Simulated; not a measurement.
Relaxations of different proposals for one formula. H8OSi3. Multiplicity 1 throughout.

A. O[SiH]([SiH3])[SiH3]
B. [SiH3]O[SiH2][SiH3]
C. O[SiH2][SiH2][SiH3]

Problem. Pick the start whose final structure lies lowest (PBE/def2-TZVP, restricted as run).

Solution. B (final structure: same bonds; C1).

```csv
,first stationary point,final structure,point group,ΔE (kcal/mol)
A,minimum,same bonds,C1,19.3
B,very flat minimum,same bonds,C1,0.0
C,minimum,same bonds,C1,17.6
```

ΔE is the electronic energy of the final structure above the lowest one found. Bonds are judged by distance (1.2 times the sum of covalent radii, 1.32 for bridging hydrogen, 1.5 where pieces are held stiffly; atoms across a flat four-ring of two O, N, S or halogen bridges, and doubly bridged s-block atoms, are not joined). An optimiser finds the nearest stationary point, so a lower structure may exist. Each isomer stands in the conformation that its start led to.
